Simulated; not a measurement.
Values are calculated unless marked as measured or tabulated.
Species: Ar+. Configuration: [Ne] 3s2 3p5. Level of theory: Dirac Kohn-Sham, PBEsol, spin-unpolarised, spherical densities, point nucleus; open shells fill j = l - 1/2 first (a radial shooting solver on a logarithmic mesh with Libxc functionals).

Spin-orbit splittings of the eigenvalues, e(l+1/2) - e(l-1/2), with zeta = 2 splitting/(2l+1) and mean radii in bohr:

shell  occ.  splitting (eV)  zeta (eV)  <r> j=l-1/2  <r> j=l+1/2
2p        6           2.232      1.488       0.3752       0.3776
3p        5          0.1992     0.1328        1.548        1.556

Timing: the calculation behind this took 0.11 s of wall time on one thread (processor not recorded).
